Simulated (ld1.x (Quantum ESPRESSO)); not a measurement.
# Pseudopotential generation for Tb: PAW, PBE, scalar-relativistic.

Tb, PAW, made with ld1.x (Quantum ESPRESSO) 7.5 (PBE, scalar-relativistic). Core [Kr] 4d10, reference 4f9 5s2 5p6 5d0 6s2 6p0. Waves: 5s (bound): rcut 1.90, rcutus 2.45 bohr; 6s (bound): rcut 1.90, rcutus 2.45 bohr; 5p (bound): rcut 2.85, rcutus 3.20 bohr; 6p (bound, empty): rcut 2.85, rcutus 3.20 bohr; 5d (bound, empty): rcut 2.00, rcutus 2.35 bohr; 5d channel at 1.5 Ry: rcut 2.00, rcutus 2.35 bohr; 4f (bound): rcut 1.45, rcutus 1.70 bohr; 4f channel at 0.2 Ry: rcut 1.45, rcutus 1.70 bohr. Local part: all-electron potential smoothed inside 3.20 bohr (lloc = -2). Core correction: Bessel-smoothed model core, default radius (core density twice the valence density). Augmentation charge: PSQ, inside the norm-conserving radii.

All-electron outer shells of the reference configuration (PBE, scalar-relativistic, ld1.x):

```csv
shell,level (eV),outermost node (bohr),outermost maximum (bohr)
4p,-280.37,0.28,0.53
4d,-146.92,0.26,0.55
5s,-47.48,0.64,1.18
5p,-24.83,0.69,1.35
6s,-3.70,1.60,3.54
4f,-3.03,–,0.56
5d,-1.30,0.78,2.12
6p,-1.17,1.96,4.83
```

Q: Does the generator finish with these settings?

A: No. ld1.x (Quantum ESPRESSO) 7.5 stopped with "find_q: problem finding q": no Bessel wave vectors were found for the pseudised augmentation function at its matching radius.

The calculation behind this lasted 0.22 s of wall time on one thread (processor not recorded).
